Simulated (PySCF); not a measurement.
**MP2, SCS-MP2 and SOS-MP2 from spin components**

System: Cl₃Si, charge +1, singlet, geometry from GFN2-xTB (a state made from the parent by changing its charge). Level: PySCF with MP2/3-21G. Sums are taken with unrounded values, so a last digit can differ.

The PySCF input:
```python
from pyscf import gto, scf, mp

mol = gto.Mole()
mol.atom = '''
    Cl    1.88651495   -0.44902000   -0.02617605
    Si   -0.00000000   -0.00000000   -0.00000000
    Cl   -1.33243554   -1.40915900   -0.01136841
    Cl   -0.55407941    1.85817901    0.03754447
'''
mol.basis = '3-21g'
mol.charge = 1
mol.verbose = 4
mol.build()

mf = scf.RHF(mol)
mf.kernel()

pt = mp.MP2(mf)
pt.kernel()
print('E(MP2) = %.10f' % pt.e_tot)
```

It gave an SCF energy of -1659.018264 Eh, a same-spin correlation energy of -0.054591 Eh and an opposite-spin one of -0.152572 Eh.

Task: Work out the MP2, SCS-MP2 (6/5 and 1/3) and SOS-MP2 (1.3 and 0) correlation and total energies.

Result: MP2: -0.152572 + (-0.054591) = -0.207164 Eh, total -1659.225428 Eh, as the program printed. SCS-MP2: 1.2 × (-0.152572) + (-0.054591)/3 = -0.201284 Eh, total -1659.219548 Eh. SOS-MP2: 1.3 × (-0.152572) = -0.198344 Eh, total -1659.216608 Eh. Opposite spins carry 74 % of the MP2 correlation; same-spin pairs are already kept apart by exchange.
